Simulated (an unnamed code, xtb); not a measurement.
## Two isomers of C4H5N3

Structure X is `C=Nc1cnc[nH]1`, a singlet and structure Y is `C=Nc1ncc[nH]1`, a singlet. Both are isolated molecules in the gas phase, relaxed with r2SCAN-D4/def2-SVP; the shapes shown needn't be the lowest conformers.

X (Å):

```yaml
atoms:
  - { symbol: C, position_ang: [-2.8479, -1.3625, -3.4300] }
  - { symbol: C, position_ang: [-1.4717, -1.0543, -1.5938] }
  - { symbol: C, position_ang: [-1.1521, -2.2944, -1.0366] }
  - { symbol: C, position_ang: [-0.1489, -0.8365, 0.1686] }
  - { symbol: N, position_ang: [-2.2159, -0.5768, -2.6438] }
  - { symbol: N, position_ang: [-0.3388, -2.1395, 0.0447] }
  - { symbol: N, position_ang: [-0.8088, -0.1415, -0.7914] }
  - { symbol: H, position_ang: [-3.4293, -0.9270, -4.2539] }
  - { symbol: H, position_ang: [-2.8498, -2.4652, -3.3372] }
  - { symbol: H, position_ang: [-1.4749, -3.2811, -1.3700] }
  - { symbol: H, position_ang: [0.4568, -0.3520, 0.9356] }
  - { symbol: H, position_ang: [-0.8414, 0.8624, -0.9366] }
```

Y (Å):

```xyz
12

C    -2.9828   -0.8315   -3.4589
C    -1.5875   -0.9884   -1.6528
C    -0.4013   -2.4690   -0.6604
C    -0.2183   -1.2964    0.0576
N    -2.4176   -0.2519   -2.4682
N    -1.2452   -2.2679   -1.7100
N    -0.9831   -0.3656   -0.5919
H    -2.8333   -1.9011   -3.6899
H    -3.6437   -0.2387   -4.1055
H     0.0429   -3.4444   -0.4584
H     0.3699   -1.0589    0.9414
H    -1.1045    0.6142   -0.3596
```

Runs give these differences E(Y) − E(X): GFN2-xTB −0.091 eV; HF/STO-3G −0.115 eV (at GFN2-xTB geometries); r2SCAN-D4/def2-SVP//GFN2-xTB −0.188 eV.

Task: Estimate E(Y) − E(X) at the level CCSD(T)/def2-SVP + ΔMP2/def2-TZVPP.

Result: Calculated at CCSD(T)/def2-SVP + ΔMP2/def2-TZVPP: E(Y) − E(X) = −0.180 eV, so structure Y lies lower.

Level by level:

```tsv
level	geometry	E(Y) − E(X) (eV)	departure from the last row (eV)	job, with rough time for the two
GFN2-xTB	GFN2-xTB	−0.091	+0.089	optimisation
HF/STO-3G	GFN2-xTB	−0.115	+0.065	single point, 0.56 s
r2SCAN-D4/def2-SVP//GFN2-xTB	GFN2-xTB	−0.188	−0.008	single point, 4.2 s
r2SCAN-D4/def2-SVP	r2SCAN-D4/def2-SVP	−0.187	−0.007	optimisation, 37 s
HF/def2-SVP	r2SCAN-D4/def2-SVP	−0.240	−0.059	part of the CCSD(T) run
MP2/def2-SVP	r2SCAN-D4/def2-SVP	−0.177	+0.004	part of the CCSD(T) run
CCSD(T)/def2-SVP	r2SCAN-D4/def2-SVP	−0.186	−0.005	single point
CCSD(T)/def2-SVP + ΔMP2/def2-TZVPP	r2SCAN-D4/def2-SVP	−0.180		single point, 69 s
```

As drawn, both hold the same kinds of bond in the same numbers.

The levels shown agree on the order. The largest departure from CCSD(T)/def2-SVP + ΔMP2/def2-TZVPP is that of GFN2-xTB, 0.089 eV. The last row adds to CCSD(T) the change of the MP2 difference between the two basis sets, here +0.005 eV.

With thermal terms from frequencies at re-optimised GFN2-xTB minima (ideal gas, soft modes damped towards free rotors, one conformer each, 298.15 K, 1 atm): the zero-point term adds +0.002 eV; ΔH is −0.180 and ΔG −0.173 eV.

The correlated steps freeze 7 core orbitals. Programs: unnamed code, xtb 6.7.1; the last row on 2 threads of AMD EPYC 7R43 64-Core Processor (Zen 3) on a shared host.
